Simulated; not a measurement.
Effect of the nuclear size on neutral copernicium, [Rn] 5f14 6d10 7s2. Calculated with a radial shooting solver on a logarithmic mesh with Libxc functionals: Dirac Kohn-Sham, PBE, spin-unpolarised, spherical densities, finite nucleus; Fermi nuclear charge, rms radius 6.07 fm. The rms radius is varied about that value; shifts are against it.

rms radius (fm)  total energy shift (eV)  density at nucleus (e/bohr^3)  1s1/2 shift (meV)  2s1/2 shift (meV)  6s1/2 shift (meV)  6p1/2 shift (meV)  7s1/2 shift (meV)  6d5/2 shift (meV)  7p1/2 (empty) shift (meV)
5.4159                              -550                       3.89e+07            -196000             -41800               -208              -27.1              -20.9               8.36                      0.845
5.4644                              -510                      3.858e+07            -181000             -38700               -193              -25.1              -19.4               7.75                      0.782
6.0716                                 0                      3.499e+07              0.000              0.000              0.000              0.000              0.000              0.000                      0.000
6.5755                               426                      3.249e+07             152000              32300                161               21.1               16.1              -6.48                     -0.648
6.9581                               751                      3.082e+07             267000              56900                283               37.4               28.4              -11.4                      -1.14

Slopes of the eigenvalues against <r^2> in GHz/fm^2, as finite differences over the two radii next to the reference (eigenvalue slopes, not the field-shift constants of lines): 1s1/2 6020000, 2s1/2 1280000, 6s1/2 6380, 6p1/2 837, 7s1/2 642, 6d5/2 -257, 7p1/2 (empty) -25.9.

Run times: 5 timed runs behind this needed 0.18 to 0.19 s of wall time each (median 0.18 s), on one thread (processor not recorded).
